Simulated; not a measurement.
Reactions of Cl$_{2}$F$_{2}$H$_{2}$SSi$_{2}$ (`F[Si](F)(Cl)S[SiH2]Cl`).

Program: an electronic-structure code. Geometries: PBE0-D4/def2-TZVP. ΔE: electronic, gas phase. CBS: MP2 limit from def2 TZ/QZ plus the TZ coupled-cluster correction, frozen cores. This one scheme is used for every species. Functionals use def2-TZVPP. For Br, Ge outer-core shells are correlated without core-valence functions, which leaves a few kJ/mol of doubt a bond. Scalar relativity is left out up to krypton. One conformer a species, not always the lowest.

```csv
reaction,ωB97X-V (kJ/mol),B2PLYP (kJ/mol),HF/CBS(def2) (kJ/mol),CCSD(T)/CBS(def2) (kJ/mol)
`F[Si](F)(Cl)S[SiH2]Cl` + `[SH][GeH2][Cl]` → `F[Si](F)(Cl)[S][GeH2][Cl]` + `S[SiH2]Cl`,-1,-2,-1,-2
`F[Si](F)(Cl)S[SiH2]Cl` + `BNC` → `BN(C)[SiH2]Cl` + `F[Si](F)(S)Cl`,16,13,5,14
`F[Si](F)(Cl)S[SiH2]Cl` + HBr → `F[Si](F)(Cl)Br` + `S[SiH2]Cl`,-24,-30,-40,-26
`F[Si](F)(Cl)S[SiH2]Cl` + `BN[SiH2][SiH3]` → `BN([SiH2][SiH3])[SiH2]Cl` + `F[Si](F)(S)Cl`,8,9,2,6
`F[Si](F)(Cl)S[SiH2]Cl` + `BN` → `BN[SiH2]Cl` + `F[Si](F)(S)Cl`,14,9,-6,13
`F[Si](F)(Cl)S[SiH2]Cl` + silanol → `F[Si](F)(Cl)O[SiH3]` + `S[SiH2]Cl`,-72,-81,-111,-74
`F[Si](F)(Cl)S[SiH2]Cl` + `N[SiH2][SiH3]` → `[SiH3][SiH2]N[SiH2]Cl` + `F[Si](F)(S)Cl`,-10,-12,-20,-11
`F[Si](F)(Cl)S[SiH2]Cl` + `F[SiH](F)S` → `F[SiH](F)S[SiH2]Cl` + `F[Si](F)(S)Cl`,-1,-2,-4,-1
`F[Si](F)(Cl)S[SiH2]Cl` + NH₃ → `N[Si](F)(F)Cl` + `S[SiH2]Cl`,-14,-20,-39,-12
```

Largest T1 diagnostic: 0.013, for `BN[SiH2][SiH3]`.

Wall times of runs on species here (2 to 15 atoms): PBE0-D4/def2-TZVPP single point (21 runs), 0.46 to 8.5 s each on 2 to 4 threads, plus one NVIDIA H100 GPU for 3 of the runs; PBE0-D4/def2-TZVP vibrational analysis (16 runs), 3.5 s to 6.3 min each on 2 to 4 threads. They ran on various AMD EPYC, Arm Neoverse and Intel Xeon processors (where recorded). Some hosts and some GPUs were shared with other jobs. The program was a development build.
